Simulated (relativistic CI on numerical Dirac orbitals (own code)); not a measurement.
**Bk2+ (5f9) in a crystal field**

Calculated by Dirac-Coulomb-Breit CI, orbitals from a KLI potential per configuration, QED by a radiative potential, valence Slater integrals scaled by 0.7, one configuration in a parametric crystal field (own radial code).

Field parameters in Wybourne normalisation; cubic f-shell fields have B⁴₄ = √(5/14) B⁴₀ and B⁶₄ = −√(7/2) B⁶₀. The field is a parameter set, without covalency.

S and J are read from ⟨S²⟩ = S(S + 1) and ⟨J²⟩ = J(J + 1) of each level; they are not fictitious spins.

D4h, B20 = 570, B40 = 3450, B44 = -1000, B60 = 350, B64 = 780 cm⁻¹, the lowest 16 levels:

| E (cm⁻¹) | Degeneracy | Irrep | S | J |
| --- | --- | --- | --- | --- |
| 0.0 | 2 | Γ6 | 2.17 | 7.50 |
| 316 | 2 | Γ6 | 2.17 | 7.49 |
| 371 | 2 | Γ7 | 2.17 | 7.49 |
| 502 | 2 | Γ7 | 2.18 | 7.49 |
| 666 | 2 | Γ7 | 2.16 | 7.48 |
| 757 | 2 | Γ6 | 2.17 | 7.48 |
| 841 | 2 | Γ7 | 2.17 | 7.49 |
| 865 | 2 | Γ6 | 2.17 | 7.48 |
| 5777 | 2 | Γ7 | 1.84 | 4.79 |
| 5793 | 2 | Γ6 | 1.81 | 4.69 |
| 5958 | 2 | Γ6 | 1.83 | 4.75 |
| 6097 | 2 | Γ7 | 1.92 | 5.02 |
| 6140 | 2 | Γ6 | 1.96 | 5.21 |
| 6235 | 2 | Γ6 | 1.98 | 5.32 |
| 6330 | 2 | Γ7 | 2.12 | 5.71 |
| 6355 | 2 | Γ6 | 1.85 | 4.81 |

Principal g values of the ground doublet: 0.01, 0.01, 19.08.

Oh, B40 = -760, B60 = -580 cm⁻¹, the lowest 16 levels:

| E (cm⁻¹) | Degeneracy | Irrep | S | J |
| --- | --- | --- | --- | --- |
| 0.0 | 4 | Γ8 | 2.17 | 7.50 |
| 26.8 | 4 | Γ8 | 2.18 | 7.50 |
| 151 | 2 | Γ7 | 2.16 | 7.50 |
| 181 | 4 | Γ8 | 2.17 | 7.50 |
| 199 | 2 | Γ6 | 2.17 | 7.50 |
| 5528 | 4 | Γ8 | 1.77 | 4.52 |
| 5529 | 2 | Γ6 | 1.77 | 4.52 |
| 5734 | 2 | Γ7 | 2.06 | 5.52 |
| 5753 | 4 | Γ8 | 1.78 | 4.56 |
| 5866 | 4 | Γ8 | 2.06 | 5.52 |
| 5986 | 2 | Γ6 | 2.05 | 5.50 |
| 6055 | 4 | Γ8 | 2.04 | 5.48 |
| 6743 | 2 | Γ7 | 2.33 | 6.49 |
| 6807 | 4 | Γ8 | 2.32 | 6.47 |
| 6812 | 2 | Γ6 | 2.33 | 6.49 |
| 6889 | 4 | Γ8 | 2.32 | 6.46 |

The next free-ion level lies 5534 cm⁻¹ above the lowest; the field splits the ground level into components whose J stays near 15/2 as long as their spread is small against that gap.

Levels of this model without a field, named by their leading LS term (the scale mimics covalency, so terms lie below those of the real free ion): 6H°_15/2 0, 4F°_9/2 5534, 6F°_11/2 5836, 6H°_13/2 6722, 6F°_11/2 9864, 4D°_3/2 9995, 6H°_9/2 10849, 6F°_7/2 11336 cm⁻¹.
